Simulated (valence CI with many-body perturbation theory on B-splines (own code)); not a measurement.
Results of a calculation; reference values are marked as such.
**Level structure of Cn XLII**

Level of theory: relativistic CI+MBPT: three valence electrons over a frozen Dirac-Fock core [Xe] 4f14, radial functions for each j: 7 s, 7 p, 8 d, 6 f, 4 g, 1 h, with the one-electron correlation potential Σ1 (screened to all orders), the two-electron term Σ2, the three-electron term Σ3, Breit, model QED; selected single and double excitations, second order for the rest, scaled by the run's own slope (own B-spline code, finite nucleus).

The last digits are not significant, and no measured levels were compared; by estimate large intervals hold to a few tenths of a per cent, small ones and those within an open d or f shell to about a per cent. The list stops below the first excitations out of the core. Only levels of the ground parity were solved; by the run's estimate the other parity begins above the list, which can be wrong where configurations are misplaced. The start configuration was taken from a lighter ion of the sequence.

Levels 1 to 19 of 19, with energies above the lowest level, (5d3/2^3) J=3/2. "Leading %" is the weight of the configuration and term that name the level; weights of strongly mixed levels are sums over their largest components and can fall short, so below about 35 % the name and the second component can differ from the true leading terms, or belong to a minority configuration. In the jj column 3d3/2^4 stands for four electrons in 3d with j = 3/2.

| No. | Configuration | Term | J | E (cm⁻¹) | Leading % | Second component | g | Leading jj |
| --- | --- | --- | --- | --- | --- | --- | --- | --- |
| 1 | 5d3 | 2D | 3/2 | 0 | 42 | 40 % 5d3 4F | 0.756 | 5d3/2^3 (99 %) |
| 2 | 5d3 | 4F | 5/2 | 305140 | 79 | 19 % 5d3 2D | 1.064 | 5d3/2^2 5d5/2 (100 %) |
| 3 | 5d3 | 4P | 3/2 | 318630 | 38 | 34 % 5d3 4F | 1.160 | 5d3/2^2 5d5/2 (100 %) |
| 4 | 5d3 | 4P | 1/2 | 333400 | 56 | 44 % 5d3 2P | 1.783 | 5d3/2^2 5d5/2 (100 %) |
| 5 | 5d3 | 2H | 9/2 | 333430 | 50 | 40 % 5d3 2G | 1.028 | 5d3/2^2 5d5/2 (100 %) |
| 6 | 5d3 | 2G | 7/2 | 334030 | 50 | 26 % 5d3 4F | 1.035 | 5d3/2^2 5d5/2 (99 %) |
| 7 | 5d3 | 2D | 5/2 | 395590 | 51 | 25 % 5d3 2F | 1.209 | 5d3/2^2 5d5/2 (99 %) |
| 8 | 5d3 | 4F | 7/2 | 633510 | 72 | 26 % 5d3 2G | 1.142 | 5d3/2 5d5/2^2 (100 %) |
| 9 | 5d3 | 4F | 9/2 | 648230 | 48 | 40 % 5d3 2H | 1.134 | 5d3/2 5d5/2^2 (99 %) |
| 10 | 5d3 | 4P | 3/2 | 657820 | 40 | 36 % 5d3 2D | 1.102 | 5d3/2 5d5/2^2 (100 %) |
| 11 | 5d3 | 2P | 1/2 | 665700 | 56 | 44 % 5d3 4P | 1.545 | 5d3/2 5d5/2^2 (100 %) |
| 12 | 5d3 | 4P | 5/2 | 666370 | 49 | 29 % 5d3 2D | 1.337 | 5d3/2 5d5/2^2 (99 %) |
| 13 | 5d3 | 2H | 11/2 | 673130 | 100 |  | 1.087 | 5d3/2 5d5/2^2 (100 %) |
| 14 | 5d3 | 2F | 7/2 | 693350 | 74 | 24 % 5d3 2G | 1.080 | 5d3/2 5d5/2^2 (99 %) |
| 15 | 5d3 | 2F | 5/2 | 693760 | 44 | 44 % 5d3 2D | 1.076 | 5d3/2 5d5/2^2 (99 %) |
| 16 | 5d3 | 2D | 3/2 | 746050 | 84 | 12 % 5d3 2P | 0.854 | 5d3/2 5d5/2^2 (99 %) |
| 17 | 5d3 | 2G | 9/2 | 976470 | 47 | 42 % 5d3 4F | 1.179 | 5d5/2^3 (100 %) |
| 18 | 5d3 | 2P | 3/2 | 1008400 | 45 | 36 % 5d3 2D | 1.173 | 5d5/2^3 (99 %) |
| 19 | 5d3 | 2D | 5/2 | 1034700 | 57 | 21 % 5d3 2F | 1.180 | 5d5/2^3 (99 %) |

The ionisation energy to 5d2 3F_2 of the next ion comes out as 1536 eV. All 19 levels together are meant to be complete up to 1067800 cm⁻¹.

The run behind this took 50 s of wall time on one thread of Arm Neoverse V2. The host was shared with other jobs.
